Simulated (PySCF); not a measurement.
## Electron correlation in Db⁶⁹⁺ (dubnium, charge +69)

Starting occupation: [Kr]. Computed with PySCF 2.14 in an uncontracted even-tempered set (17 s from 6 bohr⁻², ratio 2.6; 16 p from 7.8 bohr⁻², ratio 2.6; 11 d from 7.8 bohr⁻², ratio 2.6; 5 f from 8 bohr⁻², ratio 2.8), with X2C-1e with screened-nucleus spin-orbit coupling, Gaussian nucleus. Frozen: [Ar] 3d10; 8 electrons correlated; the 110 highest virtual spinors left out.

MP2 pair energies summed by pair of shells (mhartree):

```
       pair   energy  share (%)
4p3/2-4p3/2  -145.29       43.7
4p1/2-4p3/2  -102.51       30.8
4p3/2-4s1/2   -32.45        9.8
4p1/2-4p1/2   -24.89        7.5
4p1/2-4s1/2   -16.57        5.0
4s1/2-4s1/2   -11.05        3.3
```

Total MP2 correlation energy: -332.75 mhartree.

The virtual space was cut to 74 spinors, which keep -328.06 of the -332.75 mhartree of MP2 correlation.

| level | correlation energy (mhartree) |
| --- | --- |
| CCSD | -344.11 |
| (T) | -1.08 |
| CCSD(T) | -345.19 |

Diagnostics: T1 = 6.5e-05, largest double amplitude 0.026.

Problem. Is a single reference adequate?

Solution. Yes: T1 lies below 0.03 and no double amplitude reaches 0.07.

At this charge the one-electron X2C treatment keeps the bare 1/r₁₂, with no two-electron picture change or Breit term. The effect here is smaller than on the frozen 1s shell.

Cost: of two timed runs behind this, the shorter took 7.1 s of wall time and the longer 2.7 min, on one thread of Arm Neoverse V1. The hosts were shared with other jobs, which can slow a run. Work shared with other runs, such as the integrals, isn't counted.
